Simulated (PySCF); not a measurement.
Distorted geometries of Dy(CH3)3

Dy(CH3)3 (singlet in the valence; each metal's 4f electrons, 9 of them, lie in its core potential, out of spins and levels). PySCF 2.14.0, RKS PBE, Dy lcecp-1-SVP with ECP55, C def2-SVP, H def2-SVP; non-relativistic Hamiltonian with scalar-relativistic core potentials where named; density fitting; no spin-orbit coupling. Relaxed geometry:

```xyz
13

Dy    0.0000    0.0000   -0.9014
C     2.1614   -0.0166    0.0528
H     2.9583    0.4217   -0.5952
H     2.1620    0.5804    0.9951
H     2.4940   -1.0458    0.3245
C    -1.0663    1.8801    0.0528
H    -1.8443    2.3512   -0.5952
H    -1.5837    1.5821    0.9951
H    -0.3413    2.6827    0.3245
C    -1.0951   -1.8635    0.0528
H    -1.1140   -2.7728   -0.5952
H    -0.5783   -2.1626    0.9951
H    -2.1527   -1.6369    0.3245
```

Question: Order these distorted geometries by energy above the relaxed one, lowest first.
A.
```xyz
13

Dy    0.0162   -0.0067   -0.8656
C     2.1904   -0.0303    0.0703
H     2.9271    0.4022   -0.5931
H     2.1301    0.6190    1.0184
H     2.4988   -1.0471    0.3086
C    -1.0575    1.8648    0.0541
H    -1.8298    2.3585   -0.6176
H    -1.5647    1.5886    1.0012
H    -0.3642    2.6886    0.2912
C    -1.0973   -1.8441    0.0797
H    -1.1106   -2.7589   -0.6323
H    -0.5775   -2.2155    0.9817
H    -2.1610   -1.6191    0.3339
```
B.
```xyz
13

Dy    0.0871    0.2417   -1.0261
C     2.3190   -0.0630   -0.0812
H     2.9314    0.1982   -0.4260
H     2.1511    0.3426    1.0140
H     2.3562   -0.8495    0.4286
C    -1.1461    1.8476    0.2399
H    -2.0111    2.4605   -0.8640
H    -1.4319    1.4213    0.8286
H    -0.0665    2.6328    0.4374
C    -1.1429   -1.8143    0.1704
H    -1.2169   -2.7043   -0.7964
H    -0.6702   -2.0382    1.1385
H    -2.1593   -1.6756    0.3667
```
C.
```xyz
13

Dy   -0.0150   -0.0270   -0.8247
C     2.4265   -0.3767   -0.0505
H     3.1311    0.4983   -0.5952
H     2.1201    0.6154    1.2147
H     2.4896   -1.1680    0.4011
C    -1.2738    2.0813    0.0121
H    -1.7225    2.5580   -0.5854
H    -1.6333    1.8955    0.8256
H    -0.2726    2.2686    0.2330
C    -1.0125   -1.8414    0.1191
H    -1.1080   -2.5750   -0.7269
H    -0.7826   -2.3883    0.9762
H    -2.3468   -1.5407    0.4311
```

Answer: A (0.11 eV), C (7.16 eV), B (12.64 eV).

Question: Which forces (eV/Å) act in the one that lies 0.11 eV up?

Answer: 
```
Dy   0.07 -0.04 -0.19
C   -1.32  0.86  0.99
H    0.83  0.50 -0.57
H    0.23 -0.71 -0.79
H    0.28 -0.64  0.40
C   -0.49  0.33 -0.56
H    0.24 -0.41  0.36
H   -0.15 -0.01  0.10
H    0.37  0.22  0.20
C   -0.13 -0.92 -0.95
H   -0.06  0.90  0.62
H    0.03 -0.02  0.33
H    0.11 -0.08  0.07
```
Forces carry noise of the integration grid, about 0.01 to 0.03 eV/Å.

An lcecp potential fixes the number of 4f electrons, so in runs with it no electron can move into or out of that shell.

Timing: 4 timed runs behind this (inputs of 13 atoms) took 6.7 s to 2.6 min of wall time each, on 2 threads of Arm Neoverse V1. The hosts were shared, so the times are rough.
